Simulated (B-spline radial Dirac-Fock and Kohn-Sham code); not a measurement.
# K-line shifts caused by a second vacancy in Fm

System: atomic fermium in the configuration [Rn] 5f12 7s2.

Model: Dirac-Fock ΔSCF + Breit + QED. Program: an atomic code on a B-spline grid. Each two-hole energy is an average over J within one jj subconfiguration, not an observable level; in light atoms, where LS coupling holds, the j-resolved values are not observed lines, and for a K spectator the Kα1 hypersatellite is nearly forbidden. Correlation energy is missing from these numbers.

Lines without a spectator: Kα2 (K-L2) 115278.2 eV, Kα1 (K-L3) 121052.9 eV, Kβ3 (K-M2) 135134.2 eV, Kβ1 (K-M3) 136504.2 eV. Shifts in eV with one spectator hole (a dash: not computed, or left out as unreliable):

```csv
spectator hole,Kα2,Kα1,Kβ3,Kβ1
K (1s),+1639.3,+1892.6,+2164.4,+2226.0
L2 (2p1/2),+244.4,+370.0,–,+607.5
L3 (2p3/2),+116.8,+153.1,+337.9,–
M2 (3p1/2),–,+66.0,+105.5,+127.5
M3 (3p3/2),+20.93,–,+66.0,+71.4
M4 (3d3/2),+5.43,+4.18,–,–
M5 (3d5/2),-1.11,+5.56,–,–
```
